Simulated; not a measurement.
Reaction (ligand exchange at the Si–O bond): `CO[SiH](Cl)O[SiH3]` + H–F → `F[SiH](Cl)O[SiH3]` + CH₃OH

Isolated molecules relaxed with PBE0-D4/def2-TZVP; ΔE leaves out vibrations. CBS: MP2 limit from def2 TZ/QZ plus the TZ coupled-cluster correction, frozen cores. This one scheme is used for every species. Functionals use def2-TZVPP. Each species was taken in one conformer, which may not be the lowest.

CCSD(T)/CBS gives -33.9 kJ/mol.

Task: Another level gave -36.1 kJ/mol. Which?
A. HF/def2-TZVPP
B. MP2/def2-TZVPP
C. PBE/def2-TZVPP
D. PBE-D4/def2-TZVPP

Result: D. PBE-D4 -36.1, PBE -42.5, HF/def2-TZVPP -47.1, MP2/def2-TZVPP -31.6 kJ/mol.

Largest T1 diagnostic among the species: 0.011.

The D4 term adds +10.0 kJ/mol with B3LYP and +5.8 kJ/mol with PBE0; it sums over pairs of atoms, weighted by their polarisabilities, and B3LYP, whose exchange is more repulsive, gets the larger term. In def2-TZVPP, CCSD(T) changes the Hartree–Fock value by +12.6 kJ/mol (the triples alone add +2.2 kJ/mol) and MP2 changes it by +15.4 kJ/mol.

B3LYP here is the variant with VWN-RPA as its local correlation; programs differ in this.

CCSD(T)/CBS has its own doubt, a few kJ/mol and more with outer-core shells, so smaller differences from it don't rank the levels.

Wall times of runs on species here: PBE0-D4/def2-TZVP relaxation (4 runs), 0.76 to 85 s each. They ran on 2 to 4 threads of AMD EPYC 7R13 or Arm Neoverse V2 (where recorded), plus one NVIDIA H100 GPU for one of the runs. Some shared hosts and GPUs; development build.
